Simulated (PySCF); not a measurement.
AlBr₃, SMILES [Br][Al]([Br])[Br]. Atoms are numbered in the order given.

```xyz
4

Al     0.0000     0.0000     0.0000
Br    -2.2416     0.0000     0.0000
Br     1.1208     1.9413     0.0000
Br     1.1208    -1.9413     0.0000
```

Geometry optimised at B3LYP-D3(BJ)/def2-SVP. The isomer is the one that the SMILES or the coordinates give; other isomers of the formula were not compared.

Calculation: PBE/def2-TZVP (PySCF).

ESP charges are fitted to the potential on shells at 1.4 to 2.0 van der Waals radii. Atomic charges (e):

```csv
atom,meta-Löwdin,ESP fit,Mulliken,Löwdin,IAO
Al1,0.71,0.41,0.48,-0.98,0.72
Br2,-0.24,-0.13,-0.16,0.33,-0.24
Br3,-0.24,-0.14,-0.16,0.33,-0.24
Br4,-0.24,-0.14,-0.16,0.33,-0.24
```
